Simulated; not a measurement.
Results of a calculation; reference values are marked as such.
The cerium ion Ce+, 57 electrons, occupied as [Xe] 4f1 5d2. Level of theory: scalar-relativistic Kohn-Sham, PBE, spin-polarised, spherical densities, finite nucleus; open shells are filled with parallel spins first (spin-orbit coupling, left out, can overturn this in heavy ions); Fermi nuclear charge, rms radius 4.8771 fm (a radial shooting solver on a logarithmic mesh with Libxc functionals).

Unscreened Slater integrals over Kohn-Sham orbitals (eV). They are taken over the spin-up orbitals. Empty in this configuration: 6s.

\begin{tabular}{lr}
integral & value \\ \hline
F0(5d,5d) & 8.7957 \\
F2(5d,5d) & 4.4947 \\
F4(5d,5d) & 2.9366 \\
F0(5d,4f) & 11.229 \\
F2(5d,4f) & 3.0507 \\
F4(5d,4f) & 1.5601 \\
G1(5d,4f) & 1.8186 \\
G3(5d,4f) & 1.3457 \\
G5(5d,4f) & 0.99631 \\
F0(5d,5p) & 10.460 \\
F2(5d,5p) & 4.8240 \\
G1(5d,5p) & 5.4717 \\
G3(5d,5p) & 3.3617 \\
F0(5d,5s) & 10.821 \\
G2(5d,5s) & 3.3308 \\
F0(5d,6s) & 6.8819 \\
G2(5d,6s) & 2.1526 \\
F0(4f,4f) & 22.904 \\
F2(4f,4f) & 10.531 \\
F4(4f,4f) & 6.5396 \\
F6(4f,4f) & 4.6859 \\
F0(4f,5p) & 16.072 \\
F2(4f,5p) & 6.0501 \\
G2(4f,5p) & 3.6374 \\
G4(4f,5p) & 2.7147 \\
F0(4f,5s) & 17.933 \\
G3(4f,5s) & 4.0002 \\
F0(4f,6s) & 7.7961 \\
G3(4f,6s) & 0.37544 \\
F0(5p,5p) & 13.812 \\
F2(5p,5p) & 7.4376 \\
F0(5p,5s) & 14.777 \\
G1(5p,5s) & 9.8733 \\
F0(5p,6s) & 7.4737 \\
G1(5p,6s) & 0.60010 \\
F0(5s,5s) & 16.039 \\
F0(5s,6s) & 7.5966 \\
G0(5s,6s) & 0.33159 \\
F0(6s,6s) & 6.0354 \\
\end{tabular}

Derived for the open shells (J is the average intra-shell exchange parameter used in DFT+U). 4f: F4/F2 = 0.621, F6/F2 = 0.445, J = (286 F2 + 195 F4 + 250 F6)/6435 = 0.8483 eV. 5d: Racah B = F2/49 - 5 F4/441 = 0.05843 eV, C = 35 F4/441 = 0.2331 eV, C/B = 3.99, F4/F2 = 0.653, J = (F2 + F4)/14 = 0.5308 eV.

Cost: the calculation behind this took 0.25 s on one thread (processor not recorded).
